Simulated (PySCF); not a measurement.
FH3OS2Si. Atoms are numbered in the order given.

```xyz
8

O     -0.2914    -0.7264     1.7209
Si    -0.2758    -0.1362     0.1634
F     -1.7673    -0.3334    -0.4783
S      1.2356    -1.2445    -0.8471
S      0.0591     1.9650    -0.0574
H     -1.0012    -0.3666     2.2842
H      1.0667    -2.3185    -0.0228
H      1.3173     1.8766     0.4595
```

Coordinates come from a PBE-D3(BJ)/def2-SVP optimisation. This is a generated structure with no PubChem entry under its InChIKey; it may be hypothetical. Other conformers were not sampled.

Method: M06-2X/def2-TZVP in PySCF.

ESP charges are fitted to the potential on shells at 1.4 to 2.0 van der Waals radii. Atomic charges (e):

```tsv
atom	Löwdin	Mulliken	IAO	meta-Löwdin	ESP fit
O1	-0.13	-0.54	-0.80	-0.76	-0.67
Si2	-0.51	0.72	1.38	1.26	0.53
F3	-0.02	-0.33	-0.55	-0.52	-0.22
S4	0.17	-0.28	-0.31	-0.29	-0.28
S5	0.16	-0.28	-0.31	-0.30	-0.22
H6	0.20	0.35	0.38	0.36	0.46
H7	0.07	0.18	0.11	0.12	0.24
H8	0.07	0.18	0.11	0.12	0.17
```

Computed Mayer and Wiberg (Löwdin basis) orders of the bonds:
```
bond    Mayer  Wiberg
------  -----  ------
O1–Si2   1.19    1.67
Si2–F3   1.06    1.65
Si2–S4   1.20    1.64
Si2–S5   1.19    1.63
O1–H6    0.86    1.00
S4–H7    0.93    0.99
S5–H8    0.93    1.00
```
